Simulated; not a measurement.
Problem. Predict a relaxed structure of trans-PdBr2(CNMe)2 (C₄H₆Br₂N₂Pd), charge 0, singlet, at B3LYP-D4/def2-SVP.

Solution. 
```xyz
15

Br    0.578    2.357    0.500
Br   -0.578   -2.357   -0.500
C     0.292   -0.471    1.887
C     0.670   -1.086    4.360
C    -0.292    0.472   -1.886
C    -0.670    1.086   -4.360
N     0.464   -0.749    3.002
N    -0.464    0.749   -3.002
Pd    0.000    0.000    0.000
H     0.315   -0.269    5.004
H     1.743   -1.248    4.543
H     0.120   -2.007    4.603
H    -1.729    1.334   -4.524
H    -0.397    0.234   -5.000
H    -0.051    1.955   -4.626
```
The metal has 4 neighbours: Br 2.48 Å, Br 2.48 Å, C 1.97 Å, C 1.97 Å. This is one stationary point.

In the def2 sets Pd takes a core potential; there is no spin–orbit coupling. The relaxation made no stability test and no search for a lower SCF solution. No other spin state of charge 0 was run.

Time and hardware: the B3LYP-D4/def2-SVP relaxation behind this (15 atoms in its input) took 46 s of wall time on 4 threads of Arm Neoverse V1. The host was shared, and the program was a development build.
